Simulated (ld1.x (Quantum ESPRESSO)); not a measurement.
## Building the PAW potential for barium (Ba) (LDA (PZ), scalar-relativistic).

| Item | Value |
| --- | --- |
| Element | Ba (Z = 56) |
| Generator | ld1.x (Quantum ESPRESSO) 7.5 |
| Type | PAW |
| Functional | LDA (PZ) |
| Relativity | scalar-relativistic |
| Frozen core | [Xe] |
| Valence charge | 2 |
| Reference configuration | 5d0 6s2 6p0 |
| Partial waves | 6s (bound): rcut 3.20, rcutus 4.35 bohr; 6s channel at 0.95 Ry: rcut 3.20, rcutus 4.35 bohr; 6p (bound, empty): rcut 3.35, rcutus 4.20 bohr; 6p channel at 4.05 Ry: rcut 3.35, rcutus 4.20 bohr; 5d (bound, empty): rcut 3.35, rcutus 4.45 bohr; 5d channel at 0.25 Ry: rcut 3.35, rcutus 4.45 bohr |
| Local potential | all-electron potential smoothed inside 3.90 bohr (lloc = -1) |
| Core correction | Bessel-smoothed model core, default radius (core density twice the valence density) |
| Augmentation charge | BESSEL, radius 2.60 bohr |

All-electron outer shells of the reference configuration (LDA (PZ), scalar-relativistic, ld1.x):

```
shell  level (eV)  outermost node (bohr)  outermost maximum (bohr)
   5s      -33.80                   0.80                      1.47
   5p      -18.80                   0.86                      1.67
   6s       -3.35                   1.96                      4.05
   5d       -2.14                   1.00                      2.52
   6p       -1.28                   2.36                      5.40
```

(1) Does the generator finish with these settings?

Answers

(1) No. ld1.x (Quantum ESPRESSO) 7.5 stopped with "new_paw_hamiltonian: negative rho": the spherical valence density built from the smooth waves and the augmentation charge turned negative at some radius.

The calculation behind this lasted 0.21 s of wall time on one thread (processor not recorded).
